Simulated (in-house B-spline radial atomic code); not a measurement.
**Ionising Pa⁸⁺ with different functionals**

Computed with a B-spline radial code for spherical atoms: four-component Dirac-Coulomb Hamiltonian, Fermi nucleus of rms radius 5.69952 fm, spin-restricted, spherical fractional occupations for the functionals. The ionisation energy is the difference of two self-consistent energies, [Xe] 4f14 5d10 6s2 6p3 → [Xe] 4f14 5d10 6s2 6p2, without Breit or QED terms; ε is the level of the shell that loses the electron (mean over j). The electron is taken from both j subshells in proportion to 2j + 1, so the result is a j average, not the step between ground levels.

Hybrids are left out here: with spherical fractional occupations of an open shell their exact exchange keeps a self-interaction that integer-occupation calculations don't have.

```json
{"method": "LDA VWN5", "rung": "LDA", "ΔSCF (eV)": "117.70", "-ε(6p) (eV)": "110.74"}
{"method": "relativistic LDA", "rung": "LDA", "ΔSCF (eV)": "117.56", "-ε(6p) (eV)": "110.61"}
{"method": "LDA PW92", "rung": "LDA", "ΔSCF (eV)": "117.70", "-ε(6p) (eV)": "110.74"}
{"method": "LDA exchange-only", "rung": "LDA", "ΔSCF (eV)": "?", "-ε(6p) (eV)": "?"}
{"method": "PBE", "rung": "GGA", "ΔSCF (eV)": "117.19", "-ε(6p) (eV)": "110.28"}
{"method": "PBEsol", "rung": "GGA", "ΔSCF (eV)": "117.31", "-ε(6p) (eV)": "110.40"}
{"method": "BLYP", "rung": "GGA", "ΔSCF (eV)": "?", "-ε(6p) (eV)": "?"}
{"method": "RPBE", "rung": "GGA", "ΔSCF (eV)": "117.05", "-ε(6p) (eV)": "110.16"}
{"method": "PW91", "rung": "GGA", "ΔSCF (eV)": "117.33", "-ε(6p) (eV)": "110.41"}
{"method": "BP86", "rung": "GGA", "ΔSCF (eV)": "117.40", "-ε(6p) (eV)": "110.48"}
{"method": "AM05", "rung": "GGA", "ΔSCF (eV)": "117.33", "-ε(6p) (eV)": "110.41"}
{"method": "OLYP", "rung": "GGA", "ΔSCF (eV)": "117.22", "-ε(6p) (eV)": "110.36"}
```

Q: What does LDA exchange-only give?

A: ΔSCF 116.03 eV, and -ε(6p) = 109.07 eV.

Q: What does BLYP give?

A: ΔSCF 117.14 eV, and -ε(6p) = 110.19 eV.

Q: How do they compare with the NIST value?

A: NIST lists 111 eV ± 2.2 (tabulated theory, ground level to ground level). Errors run from +5.03 to +6.70 eV. The correlated functionals all miss on the same side by more than they spread, so the cause is common to them (Breit-QED terms, spin polarisation, the choice among j levels, multiplet and fine-structure energies, or a listed next ion that isn't the cheapest removal here) and closeness doesn't rank the functionals.

Time and hardware: 12 timed runs behind this took 1.4 to 1.6 s of wall time each (median 1.4 s), on one thread (processor not recorded).
